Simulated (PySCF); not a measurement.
Gas-phase reaction: 4 SiO(OH)2 + H2 + C2H2 (acetylene) = 2 Si(OH)3OCH3 + 2 SiO2

Computed with PySCF (xtb for GFN2) and rigid-rotor harmonic-oscillator thermochemistry at 1 bar. † marks an energy on the PBE0/def2-TZVP geometry and frequencies; other levels use their own. MP2 and CCSD(T) freeze the core. 6-31G* has spherical d functions here. All species are closed-shell singlets. B3LYP is the form with VWN-RPA correlation. SiO(OH)2, Si(OH)3OCH3: computed as isolated molecules; such fragments, hydroxides, amides, oligomers or adducts are transient or little studied in the gas. MP2 isn't extrapolated to the basis-set limit. CCSD(T) isn't extrapolated to the basis-set limit. Warning, large T1 diagnostic: SiO2 (CCSD(T)/def2-SVP†).

```csv
level,"ΔH°(298 K), kJ"
B3LYP/6-31G*,-240
BLYP/def2-TZVP†,-130
CCSD(T)/def2-SVP†,-238
GFN2-xTB,(withheld)
MP2/def2-SVP†,(withheld)
```

Problem. Some entries are withheld; supply them.

Solution. 
- GFN2-xTB, ΔH°(298 K), kJ: -315
- MP2/def2-SVP†, ΔH°(298 K), kJ: -230
